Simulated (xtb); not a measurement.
xtb input:

```bash
xtb mol.xyz --gfn 1 --opt tight --chrg 0 --uhf 4
```
mol.xyz:
```
3

W      0.00265097     0.00307094    -0.12018062
F      1.78062760     0.02065699     0.53444417
F     -1.80242446    -0.04590694     0.45370758
```

Task: Which total energy does the run end on?

Result: -12.43728 Eh (GFN1-xTB).
